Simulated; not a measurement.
An input meant for [ZnF4]2- (ZnF4²⁻) (charge -2, singlet; atoms displaced at random, 0.08 Å in each coordinate).

```yaml
crystal:
  periodic: [false, false, false]
  atoms:
    - {symbol: Zn, position_ang: [-0.013813, 0.070437, 0.056609]}
    - {symbol: F, position_ang: [-0.015514, -0.090831, 1.423019]}
    - {symbol: F, position_ang: [1.105811, -0.052746, -0.435100]}
    - {symbol: F, position_ang: [-0.586863, 1.219868, -0.352845]}
    - {symbol: F, position_ang: [-0.618338, -0.873537, -0.474050]}
basis:
  gaussian: {orbitals: def2-TZVP}
total_charge: -2
hamiltonian: {xc: {name: PBE0}}
scf: {lower_state_search: full}
```

```sh
$ dft run in.yaml --threads 4 --pin off --events-out ev --progress --plain --max-ram 3916MiB
```

Shortened log:

```
Functional definition: PBE0
1165 factors; their error is unknown
mean field evaluation 1: about -59068.7072 eV, gradient 3.6e2 eV
mean field evaluation 2: about -58954.5910 eV, gradient 6.1e2 eV
mean field evaluation 4: about -59230.5539 eV, gradient 7.3e1 eV
mean field evaluation 8: about -59235.2144 eV, gradient 2.1e0 eV
mean field evaluation 16: about -59235.3501 eV, gradient 6.6e-4 eV
mean field evaluation 32: about -59163.8613 eV, gradient 1.7e2 eV
mean field evaluation 64: about -59201.5145 eV, gradient 5.4e1 eV
mean field evaluation 96: about -59218.1577 eV, gradient 1.1e2 eV
mean field evaluation 128: about -59235.3501 eV, gradient 1.7e-2 eV
mean field -59235.35008490 eV, -2176.8589644576 hartree, gradient 4.9e-5 eV, S^2 0.000000; 4 other end points of the search recorded, 0 dependent functions left out
reference -59235.35010965 eV, -2176.8589653672 hartree; 34, 34 occupied and 138, 138 virtual orbitals, 1165 factors
Total energy: -59235.35010965 eV, -2176.8589653672 hartree
```

Something in this input is off. What?

The geometry is squeezed to about two thirds of its size. The run converged. The result belongs to that input, not to the species as meant. The highest occupied level of an anion often lies above zero with these methods, and sets without diffuse functions describe the outer electron poorly.

The calculation behind this (5 atoms in its input) took 9.5 s on 4 threads of Arm Neoverse V2. The host was shared with other jobs. The program was a development build.
